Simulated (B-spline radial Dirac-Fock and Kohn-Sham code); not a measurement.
# Ts: non-radiative channels of the 3p1/2 vacancy

System: the Ts atom, [Rn] 5f14 6d10 7s2 7p5 (predicted ground configuration).

Input of the calculation (task.json; shells as n, l, electrons):

```json
{"items": [{
  "Z": 117,
  "q": 0,
  "cfg": [[1, 0, 2], [2, 0, 2], [2, 1, 6], [3, 0, 2], [3, 1, 6], [3, 2, 10], [4, 0, 2], [4, 1, 6], [4, 2, 10], [4, 3, 14], [5, 0, 2], [5, 1, 6], [5, 2, 10], [5, 3, 14], [6, 0, 2], [6, 1, 6], [6, 2, 10], [7, 0, 2], [7, 1, 5]],
  "A": 294,
  "rrms": 6.1289,
  "do": ["binding", "quiet", "decay"],
  "holes": ["K", "L1", "L2", "L3", "M1", "M2", "M3", "M4", "M5", "N1", "N2", "N3", "N4", "N5", "N6", "N7"]
}]}
```

Launch: `python xray_run.py task.json out`

Level of theory: a relativistic independent-particle model: LDA orbitals of the hole state, radiative multipoles to third order, Auger rates from the Coulomb interaction with a continuum orbital, Dirac-Fock energies; a B-spline atomic structure program. Kinetic energies are configuration averages from the vacuum level; the two-hole energies are estimated from single-hole states.

```csv
transition,kinetic energy (eV),width (meV),share (%)
M2-M4N1,506.7,797,4.7
M2-M4N2,775.2,910,5.4
M2-M5N2,1314.6,1010,6.0
M2-M3N6,2046.5,383,2.3
M2-M4N4,2195.1,296,1.8
M2-M4N5,2346.6,917,5.4
M2-M4N6,2897.2,2260,13.4
M2-M4N7,2939.7,3640,21.6
M2-M4O6,4061.1,377,2.2
M2-M4O7,4070.1,632,3.7
```

Coster-Kronig rates are the weakest part of this model and often come out 1.5 to 2.5 times too large. The listed channels hold 66 % of the non-radiative rate. Summed by principal shells, of 16.9 eV in all: MMN 70.0 %, MMO 14.5 %, MNN 8.8 %, MNO 3.7 %, MMP 1.6 %, MNP 0.6 %.
